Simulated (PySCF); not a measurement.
## Bk(53+): ionisation energy

Bk(53+) [Kr] 4d8 [4d3/2^4 4d5/2^4, M_J = 4] → Bk(54+) [Kr] 4d7 [4d3/2^4 4d5/2^3, M_J = 9/2], as a difference of total energies. Computed with PySCF 2.14 in an even-tempered Gaussian basis (16 s from 8.3 bohr⁻², ratio 2.8; 14 p from 11 bohr⁻², ratio 2.8; 9 d from 11 bohr⁻², ratio 2.8; 3 f from 45 bohr⁻², ratio 3), with the two-component X2C-1e Hamiltonian. Correlated levels: [Ar] 3d10 frozen; the 90 highest virtual spinors dropped. "Screened" scales the spin-orbit matrix elements by Boettger's factors to mimic the two-electron term; Breit and QED terms are absent.

```
                    method  ionisation energy (eV)
           GHF (spin-free)                  3262.3
          GMP2 (spin-free)                  3262.7
 GHF (screened spin-orbit)                  3231.9
GMP2 (screened spin-orbit)                  3232.2
```

Breit and QED terms and the two-electron picture change are absent.

The spin-free rows relax to the high-spin LS determinant and lack the spin-orbit shift.

The labels give the starting determinants; with spin-orbit coupling the two ends relaxed to ⟨J²⟩ = 20.00, ⟨L²⟩ = 13.59, ⟨S²⟩ = 1.98 and ⟨J²⟩ = 24.75, ⟨L²⟩ = 16.72, ⟨S²⟩ = 2.65.

For comparison: 3232 ± 5 eV (theoretical estimate listed by NIST; NIST Atomic Spectra Database, ionization energies).
